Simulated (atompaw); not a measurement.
**PBE PAW (atompaw) dataset for Th, scalar-relativistic all-electron reference.**

The input file (atompaw 4.2.0.5):

```
Th 90
GGA-PBE scalarrelativistic loggrid 2001 logderivrange -5 5 251
7 7 6 5 0 0
7 0 1
7 1 0
6 2 3
5 3 0
0 0 0
c
c
c
c
c
v
v
c
c
c
c
v
v
c
c
c
v
c
v
3
3.00 2.65 2.55 2.20
n
n
y
3.85
n
y
0.55
n
custom rrkj gramschmidtortho sinc
4 0.5 troulliermartins
2.10
3.00
2.55
3.00
3.00
3.00
3.00
1.80
PWSCFOUT
UPFDX 0.0125d0 UPFXMIN -7.d0 UPFZMESH 90.d0
END
```

Command:

```bash
atompaw < Th.input > Th.log
```

Resulting log (summary file):

```
[... start of the log left out ...]
         rc =    3.0207180299907508
        irc =         1528
   rc_shape =    2.6665987573239174
    rc_vloc =    2.5580368224112431
    rc_core =    2.2117117511508693
   Vloc: Norm-conserving Troullier-Martins with l= 4;e=   5.0000E-01
   Projector type: RRKJ pseudization + Gram-Schmidt ortho.
   Sinc^2 compensation charge shape zeroed at   2.6666E+00

 Number of basis functions     8
 No.   n  nodes  l      Energy         Cp coeff         Occ
  1    6    5    0   -0.3296370E+01  0.1000000E+01  0.2000000E+01
  2    7    6    0   -0.2959137E+00  0.1047296E+01  0.1000000E+01
  3    6    4    1   -0.1646710E+01  0.1000000E+01  0.6000000E+01
  4    7    5    1   -0.7934827E-01 -0.9712284E-01  0.0000000E+00
  5    6    3    2   -0.1850335E+00  0.1000000E+01  0.3000000E+01
  6  999    4    2    0.3850000E+01  0.7692947E+00  0.0000000E+00
  7    5    1    3   -0.2082066E+00  0.1000000E+01  0.0000000E+00
  8  999    2    3    0.5500000E+00  0.1153916E+01  0.0000000E+00

 Eigenvalues of overlap operator (in the basis of projectors):
    1       -9.11009434E-03
    2        1.89623797E-01
    3        5.23983892E-01
    4        2.51297469E+00
    5        2.52736166E+00
    6        1.70846340E+01
    7        2.32143246E+01
    8        4.29167655E+01

The overlap operator has at least one negative eigenvalue!
It might be not positive definite...
Program is stopping.
This probably means that your projectors are too similar
or that your PAW basis is incomplete.
Advice: try to change your input parameters (f.i. : reference energies).
```

The run stopped because the overlap operator built from these waves and projectors is not positive definite.

The run took about 13 s on one core of a shared server CPU.
